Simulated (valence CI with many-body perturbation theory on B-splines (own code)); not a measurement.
## E1 line list for Pa LX

Computed by relativistic CI+MBPT: four valence electrons over a frozen Dirac-Fock core [Ar] 3d10, a basis of 11 s, 11 p, 9 d, 7 f, 5 g, 2 h, 1 i functions for each j, with the one-electron correlation potential Σ1 (screened to all orders), the two-electron term Σ2, the three-electron term Σ3, Breit, model QED; selected single and double excitations, second order for the rest (own B-spline code, finite nucleus).

No measured spectrum was set against this ion. As an estimate, large intervals hold to a few tenths of a per cent, small ones and those within an open d or f shell to about a per cent.

Lines 51 to 100 of 252 in falling wavelength, among levels below 77.413 Ry, chosen from the strongest by gf and those to the six lowest levels. Wavelengths and rates use the calculated energies. Electric multipoles are in the length gauge, E1 and E2 with the static RPA response of the core. Weak lines are less certain than strong ones. Lines between different terms over intervals too small for the method are left out, as are lines whose strength nearly cancels. The highest levels of a list are the least certain.

Levels are named by their leading jj configuration (3d3/2^4 stands for four electrons in 3d with j = 3/2), which in mixed levels can hold well under half, so a name can repeat and another be missing. Letters in brackets count levels of one name in rising energy.

```
λ vac (Å)                           Upper                       Lower   A (s⁻¹)  log gf  Branch %
    76.57      (4s 4p1/2 4p3/2^2) J=1 [b]          (4s^2 4p3/2^2) J=2  3.25e+10   -1.07       0.7
    76.57  (4s 4p1/2 4p3/2 4d3/2) J=1 [d]      (4s^2 4p3/2 4d3/2) J=2  3.39e+10   -1.05       0.4
    76.28           (4p1/2^2 4p3/2^2) J=2      (4s 4p1/2 4p3/2^2) J=3  9.46e+10   -0.38       3.1
    76.06  (4s 4p1/2 4p3/2 4d5/2) J=4 [c]      (4s^2 4p3/2 4d5/2) J=4  2.15e+10   -0.77       0.8
    75.99          (4s 4p1/2^2 4p3/2) J=1      (4s^2 4p1/2 4p3/2) J=1  2.14e+10   -1.25       1.0
    75.65  (4s 4p1/2 4p3/2 4d3/2) J=2 [d]      (4s^2 4p3/2 4d3/2) J=3  5.48e+10   -0.63       0.6
    70.93           (4p1/2^2 4p3/2^2) J=2  (4s 4p1/2 4p3/2^2) J=2 [a]  2.89e+10   -0.96       0.9
    63.10          (4s 4p1/2^2 4d3/2) J=1      (4s 4p1/2^2 4p3/2) J=1  4.31e+10   -1.11      38.0
    62.56  (4s 4p1/2 4p3/2 4d3/2) J=2 [a]      (4s 4p1/2 4p3/2^2) J=3  3.24e+10   -1.02       4.9
    61.44          (4s 4p1/2^2 4d3/2) J=2      (4s 4p1/2^2 4p3/2) J=1  5.87e+09   -1.78       5.2
    61.09  (4s 4p1/2 4p3/2 4d3/2) J=2 [b]  (4s 4p1/2 4p3/2^2) J=2 [b]  3.53e+10   -1.01       1.2
    59.44          (4s^2 4p1/2 4d3/2) J=2      (4s^2 4p1/2 4p3/2) J=2  3.54e+10   -1.03      93.3
    57.87          (4s^2 4p1/2 4d3/2) J=2      (4s^2 4p1/2 4p3/2) J=1  2.53e+09   -2.20       6.7
    57.63          (4s 4p1/2^2 4d5/2) J=3      (4s^2 4p1/2 4d3/2) J=2  7.98e+07   -3.56       0.0
    57.42          (4s 4p1/2^2 4d3/2) J=1      (4s 4p1/2^2 4p3/2) J=2  1.29e+10   -1.72      11.4
    56.04          (4s 4p1/2^2 4d3/2) J=2      (4s 4p1/2^2 4p3/2) J=2  5.05e+10   -0.92      44.5
    54.87          (4s 4p1/2^2 4d5/2) J=2      (4s^2 4p1/2 4d3/2) J=2  1.90e+09   -2.37       0.3
    52.91          (4s^2 4p1/2 4d3/2) J=1      (4s^2 4p1/2 4p3/2) J=2  1.09e+07   -4.86       0.0
    51.66          (4s^2 4p1/2 4d3/2) J=1      (4s^2 4p1/2 4p3/2) J=1  2.74e+10   -1.48       0.4
    49.58          (4s 4p1/2^2 4f7/2) J=3      (4s 4p1/2^2 4d5/2) J=2  3.25e+11   -0.08      75.3
    49.01          (4s^2 4p1/2 4f7/2) J=3      (4s^2 4p1/2 4d5/2) J=3  3.26e+10   -1.09       7.6
    48.95          (4s^2 4p1/2 4f7/2) J=4      (4s^2 4p1/2 4d5/2) J=3  3.25e+11    0.02      99.9
    48.75          (4s^2 4p1/2 4f7/2) J=3      (4s^2 4p1/2 4d5/2) J=2  3.92e+11   -0.01      91.2
    48.40          (4s 4p1/2^2 4f7/2) J=4      (4s 4p1/2^2 4d5/2) J=3  3.09e+11   -0.01      80.4
    47.23  (4s 4p1/2 4p3/2 4d5/2) J=1 [a]  (4s 4p1/2 4p3/2^2) J=1 [b]  1.12e+11   -0.95      10.0
    46.32  (4s 4p1/2 4p3/2 4d5/2) J=2 [b]  (4s 4p1/2 4p3/2^2) J=2 [b]  2.13e+11   -0.46      16.6
    46.01  (4s 4p1/2 4p3/2 4d5/2) J=2 [b]  (4s 4p1/2 4p3/2^2) J=1 [a]  6.96e+10   -0.96       5.4
    45.11  (4s 4p1/2 4p3/2 4d5/2) J=1 [b]  (4s 4p1/2 4p3/2^2) J=1 [b]  1.40e+11   -0.89       7.4
    44.79  (4s 4p1/2 4p3/2 4d5/2) J=1 [a]      (4s 4p1/2 4p3/2^2) J=0  2.13e+11   -0.72      18.9
    44.78  (4s 4p1/2 4p3/2 4d5/2) J=1 [b]  (4s 4p1/2 4p3/2^2) J=2 [b]  1.17e+11   -0.98       6.2
    44.75          (4s 4p1/2^2 4d5/2) J=2      (4s 4p1/2^2 4p3/2) J=1  5.35e+11   -0.10      73.8
    44.64  (4s 4p1/2 4p3/2 4d5/2) J=3 [a]      (4s 4p1/2 4p3/2^2) J=3  1.04e+11   -0.66       9.5
    44.35          (4s^2 4p3/2 4d5/2) J=2          (4s^2 4p3/2^2) J=2  4.82e+11   -0.15      98.0
    43.98          (4s^2 4p1/2 4d5/2) J=2      (4s^2 4p1/2 4p3/2) J=2  1.04e+11   -0.82      12.2
    43.88  (4s 4p1/2 4p3/2 4d5/2) J=2 [a]  (4s 4p1/2 4p3/2^2) J=2 [a]  4.82e+11   -0.16      46.7
    43.84  (4s 4p1/2 4p3/2 4d5/2) J=1 [c]  (4s 4p1/2 4p3/2^2) J=1 [b]  1.14e+11   -1.01       5.2
    43.77          (4s^2 4p1/2 4d5/2) J=3      (4s^2 4p1/2 4p3/2) J=2  6.37e+11    0.11     100.0
    43.72      (4s 4p1/2 4p3/2 4d5/2) J=0  (4s 4p1/2 4p3/2^2) J=1 [b]  7.54e+11   -0.67      44.1
    43.72  (4s 4p1/2 4p3/2 4d5/2) J=3 [b]      (4s 4p1/2 4p3/2^2) J=3  4.17e+11   -0.08      28.4
    43.58  (4s 4p1/2 4p3/2 4d5/2) J=2 [c]  (4s 4p1/2 4p3/2^2) J=1 [b]  1.15e+11   -0.78       3.5
    43.41          (4s 4p1/2^2 4d5/2) J=3      (4s 4p1/2^2 4p3/2) J=2  6.20e+11    0.09      91.3
    43.27  (4s 4p1/2 4p3/2 4d5/2) J=2 [c]  (4s 4p1/2 4p3/2^2) J=2 [b]  1.54e+11   -0.67       4.7
    43.26  (4s 4p1/2 4p3/2 4d5/2) J=1 [c]  (4s 4p1/2 4p3/2^2) J=1 [a]  7.44e+11   -0.20      33.6
    43.23          (4s^2 4p1/2 4f5/2) J=2      (4s^2 4p1/2 4d3/2) J=1  3.44e+11   -0.32      65.8
    43.22  (4s 4p1/2 4p3/2 4d5/2) J=4 [b]      (4s 4p1/2 4p3/2^2) J=3  4.57e+11    0.06      51.9
    43.15      (4s 4p1/2 4p3/2 4d5/2) J=0  (4s 4p1/2 4p3/2^2) J=1 [a]  3.85e+11   -0.97      22.5
    43.11          (4s^2 4p1/2 4d5/2) J=2      (4s^2 4p1/2 4p3/2) J=1  7.49e+11    0.02      87.8
    43.11  (4s 4p1/2 4p3/2 4d5/2) J=2 [b]      (4s 4p1/2 4p3/2^2) J=3  1.77e+11   -0.61      13.8
    43.07          (4s^2 4p3/2 4d5/2) J=1          (4s^2 4p3/2^2) J=0  8.59e+11   -0.14      82.9
    43.02  (4s 4p1/2 4p3/2 4d5/2) J=3 [d]  (4s 4p1/2 4p3/2^2) J=2 [b]  1.15e+12    0.35      32.0
```

(1) How does gf follow from A for the line at 57.87 Å?

## Answers

(1) gf = 1.4992 × (2J+1)_upper × A / σ², with σ = 1728087 cm⁻¹ and 2J+1 = 5: gf = 0.00635.

Cost: the calculation behind this took 3 min of wall time on one thread of Intel Xeon Platinum 8559C (Emerald Rapids). The host was shared, so the time is rough.
